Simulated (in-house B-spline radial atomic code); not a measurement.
Inner levels of lawrencium as electrons are removed. A shift is the extra binding of the orbital against the neutral atom ([Rn] 5f14 7s2 7p1/2(1)). The density at the nucleus is averaged over the nuclear charge. Computed with a B-spline radial code for spherical atoms: Dirac-Hartree-Fock, jj configuration that fills j = l - 1/2 first, finite nuclei.

A number in brackets counts the electrons of a j subshell.

```json
{"ion": "Lr52+", "configuration": "[Kr] 4d10 4f5/2(5)", "shift of 3d5/2 (eV)": "2426.43", "shift of 2p3/2 (eV)": "2483.92", "shift of 3p1/2 (eV)": "2447.62", "radius of 3d5/2 (bohr)": "0.12121", "radius of 2p3/2 (bohr)": "0.049183", "radius of 3p1/2 (bohr)": "0.11444", "Σ<r²> (bohr²)": "2.2486", "change of density at nucleus (bohr⁻³)": "-30620.2"}
{"ion": "Lr53+", "configuration": "[Kr] 4d10 4f5/2(4)", "shift of 3d5/2 (eV)": "?", "shift of 2p3/2 (eV)": "?", "shift of 3p1/2 (eV)": "?", "radius of 3d5/2 (bohr)": "?", "radius of 2p3/2 (bohr)": "?", "radius of 3p1/2 (bohr)": "?", "Σ<r²> (bohr²)": "?", "change of density at nucleus (bohr⁻³)": "?"}
{"ion": "Lr54+", "configuration": "[Kr] 4d10 4f5/2(3)", "shift of 3d5/2 (eV)": "2639.36", "shift of 2p3/2 (eV)": "2698.3", "shift of 3p1/2 (eV)": "2658.07", "radius of 3d5/2 (bohr)": "0.12103", "radius of 2p3/2 (bohr)": "0.049187", "radius of 3p1/2 (bohr)": "0.11432", "Σ<r²> (bohr²)": "2.0627", "change of density at nucleus (bohr⁻³)": "-27100.8"}
{"ion": "Lr55+", "configuration": "[Kr] 4d10 4f5/2(2)", "shift of 3d5/2 (eV)": "2747.84", "shift of 2p3/2 (eV)": "2807.69", "shift of 3p1/2 (eV)": "2765.25", "radius of 3d5/2 (bohr)": "0.12093", "radius of 2p3/2 (bohr)": "0.049189", "radius of 3p1/2 (bohr)": "0.11425", "Σ<r²> (bohr²)": "1.9736", "change of density at nucleus (bohr⁻³)": "-25274.6"}
{"ion": "Lr56+", "configuration": "[Kr] 4d10 4f5/2(1)", "shift of 3d5/2 (eV)": "2857.66", "shift of 2p3/2 (eV)": "2918.54", "shift of 3p1/2 (eV)": "2873.72", "radius of 3d5/2 (bohr)": "0.12083", "radius of 2p3/2 (bohr)": "0.049191", "radius of 3p1/2 (bohr)": "0.11418", "Σ<r²> (bohr²)": "1.8868", "change of density at nucleus (bohr⁻³)": "-23404"}
{"ion": "Lr57+", "configuration": "[Kr] 4d10", "shift of 3d5/2 (eV)": "2968.8", "shift of 2p3/2 (eV)": "3030.86", "shift of 3p1/2 (eV)": "2983.47", "radius of 3d5/2 (bohr)": "0.12073", "radius of 2p3/2 (bohr)": "0.049193", "radius of 3p1/2 (bohr)": "0.11411", "Σ<r²> (bohr²)": "1.8024", "change of density at nucleus (bohr⁻³)": "-21488.8"}
{"ion": "Lr58+", "configuration": "[Kr] 4d3/2(4) 4d5/2(5)", "shift of 3d5/2 (eV)": "3072.14", "shift of 2p3/2 (eV)": "3144.81", "shift of 3p1/2 (eV)": "3089.14", "radius of 3d5/2 (bohr)": "0.12074", "radius of 2p3/2 (bohr)": "0.049184", "radius of 3p1/2 (bohr)": "0.11404", "Σ<r²> (bohr²)": "1.7046", "change of density at nucleus (bohr⁻³)": "-19080.1"}
{"ion": "Lr59+", "configuration": "[Kr] 4d3/2(4) 4d5/2(4)", "shift of 3d5/2 (eV)": "?", "shift of 2p3/2 (eV)": "?", "shift of 3p1/2 (eV)": "?", "radius of 3d5/2 (bohr)": "?", "radius of 2p3/2 (bohr)": "?", "radius of 3p1/2 (bohr)": "?", "Σ<r²> (bohr²)": "?", "change of density at nucleus (bohr⁻³)": "?"}
{"ion": "Lr60+", "configuration": "[Kr] 4d3/2(4) 4d5/2(3)", "shift of 3d5/2 (eV)": "3281.5", "shift of 2p3/2 (eV)": "3376.06", "shift of 3p1/2 (eV)": "3303.22", "radius of 3d5/2 (bohr)": "0.12048", "radius of 2p3/2 (bohr)": "0.049167", "radius of 3p1/2 (bohr)": "0.11387", "Σ<r²> (bohr²)": "1.5143", "change of density at nucleus (bohr⁻³)": "-14145.6"}
{"ion": "Lr61+", "configuration": "[Kr] 4d3/2(4) 4d5/2(2)", "shift of 3d5/2 (eV)": "3387.49", "shift of 2p3/2 (eV)": "3493.35", "shift of 3p1/2 (eV)": "3411.63", "radius of 3d5/2 (bohr)": "0.12035", "radius of 2p3/2 (bohr)": "0.049159", "radius of 3p1/2 (bohr)": "0.11379", "Σ<r²> (bohr²)": "1.4217", "change of density at nucleus (bohr⁻³)": "-11619.6"}
{"ion": "Lr62+", "configuration": "[Kr] 4d3/2(4) 4d5/2(1)", "shift of 3d5/2 (eV)": "?", "shift of 2p3/2 (eV)": "?", "shift of 3p1/2 (eV)": "?", "radius of 3d5/2 (bohr)": "?", "radius of 2p3/2 (bohr)": "?", "radius of 3p1/2 (bohr)": "?", "Σ<r²> (bohr²)": "?", "change of density at nucleus (bohr⁻³)": "?"}
{"ion": "Lr63+", "configuration": "[Kr] 4d3/2(4)", "shift of 3d5/2 (eV)": "3602.13", "shift of 2p3/2 (eV)": "3731.26", "shift of 3p1/2 (eV)": "3631.18", "radius of 3d5/2 (bohr)": "0.12008", "radius of 2p3/2 (bohr)": "0.04914", "radius of 3p1/2 (bohr)": "0.11361", "Σ<r²> (bohr²)": "1.2415", "change of density at nucleus (bohr⁻³)": "-6450.2"}
{"ion": "Lr64+", "configuration": "[Kr] 4d3/2(3)", "shift of 3d5/2 (eV)": "3715.21", "shift of 2p3/2 (eV)": "3857.51", "shift of 3p1/2 (eV)": "3744.16", "radius of 3d5/2 (bohr)": "0.11992", "radius of 2p3/2 (bohr)": "0.04913", "radius of 3p1/2 (bohr)": "0.11352", "Σ<r²> (bohr²)": "1.1579", "change of density at nucleus (bohr⁻³)": "-3543.1"}
{"ion": "Lr65+", "configuration": "[Kr] 4d3/2(2)", "shift of 3d5/2 (eV)": "3829.22", "shift of 2p3/2 (eV)": "3984.96", "shift of 3p1/2 (eV)": "3858.06", "radius of 3d5/2 (bohr)": "0.11975", "radius of 2p3/2 (bohr)": "0.04912", "radius of 3p1/2 (bohr)": "0.11342", "Σ<r²> (bohr²)": "1.0757", "change of density at nucleus (bohr⁻³)": "-592.9"}
{"ion": "Lr66+", "configuration": "[Kr] 4d3/2(1)", "shift of 3d5/2 (eV)": "3944.15", "shift of 2p3/2 (eV)": "4113.6", "shift of 3p1/2 (eV)": "3972.88", "radius of 3d5/2 (bohr)": "0.11959", "radius of 2p3/2 (bohr)": "0.049109", "radius of 3p1/2 (bohr)": "0.11331", "Σ<r²> (bohr²)": "0.99503", "change of density at nucleus (bohr⁻³)": "2400.7"}
{"ion": "Lr67+", "configuration": "[Ar] 3d10 4s2 4p6", "shift of 3d5/2 (eV)": "4060", "shift of 2p3/2 (eV)": "4243.43", "shift of 3p1/2 (eV)": "4088.62", "radius of 3d5/2 (bohr)": "0.11942", "radius of 2p3/2 (bohr)": "0.049098", "radius of 3p1/2 (bohr)": "0.11321", "Σ<r²> (bohr²)": "0.91579", "change of density at nucleus (bohr⁻³)": "5437.6"}
```

(1) Fill in the row of Lr53+.

(2) Fill in the row of Lr59+.

(3) Fill in the row of Lr62+.

## Answers

(1) shift of 3d5/2 (eV): 2532.22; shift of 2p3/2 (eV): 2590.37; shift of 3p1/2 (eV): 2552.19; radius of 3d5/2 (bohr): 0.12112; radius of 2p3/2 (bohr): 0.049185; radius of 3p1/2 (bohr): 0.11438; Σ<r²> (bohr²): 2.1544; change of density at nucleus (bohr⁻³): -28882.5.

(2) shift of 3d5/2 (eV): 3176.38; shift of 2p3/2 (eV): 3259.88; shift of 3p1/2 (eV): 3195.72; radius of 3d5/2 (bohr): 0.12061; radius of 2p3/2 (bohr): 0.049176; radius of 3p1/2 (bohr): 0.11395; Σ<r²> (bohr²): 1.6086; change of density at nucleus (bohr⁻³): -16632.3.

(3) shift of 3d5/2 (eV): 3494.37; shift of 2p3/2 (eV): 3611.75; shift of 3p1/2 (eV): 3520.95; radius of 3d5/2 (bohr): 0.12022; radius of 2p3/2 (bohr): 0.04915; radius of 3p1/2 (bohr): 0.1137; Σ<r²> (bohr²): 1.3308; change of density at nucleus (bohr⁻³): -9054.5.

Timing: 17 timed runs behind this took 0.33 to 2 s of wall time each (median 0.57 s), on one thread (processor not recorded).
